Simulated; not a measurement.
Species: Cf XCII. Configuration: [He] 2s2 2p3.

Calculated with a radial shooting solver on a logarithmic mesh with Libxc functionals: non-relativistic Kohn-Sham, LB94 model potential, spin-polarised, spherical densities, point nucleus; open shells are filled with parallel spins first (spin-orbit coupling, left out, can overturn this in heavy ions); relativity is left out, which matters for an element this heavy.

Energy parts (hartree):
part                   energy
kinetic            15183.0255
electron-nucleus  -30784.4196
Hartree              540.0444
(The LB94 potential has no energy functional, so no total or exchange-correlation energy is given.)

Orbitals (lengths in bohr, moments of r in powers of bohr; <r^-3> diverges for s and p1/2):
| orbital | occ. | eigenvalue (hartree) | <r^-3> |
|---|---|---|---|
| 1s up | 1 | -4622.525 | - |
| 1s down | 1 | -4623.430 | - |
| 2s up | 1 | -1104.837 | - |
| 2s down | 1 | -1100.145 | - |
| 2p up | 3 | -1092.174 | 36360 |
| 2p down | 0 | -1087.622 | 36430 |

The highest occupied level is 2p up at -29720 eV. The density falls to 0.001 e/bohr^3 at r = 0.25 bohr. Summed over all electrons, <r^2> = 0.01986 bohr^2, which gives a Langevin (diamagnetic) susceptibility term of -0.0157 x 10^-6 cm^3/mol. Spin moment in Bohr magnetons: 3.

The calculation behind this needed 0.08 s of wall time on one thread (processor not recorded).
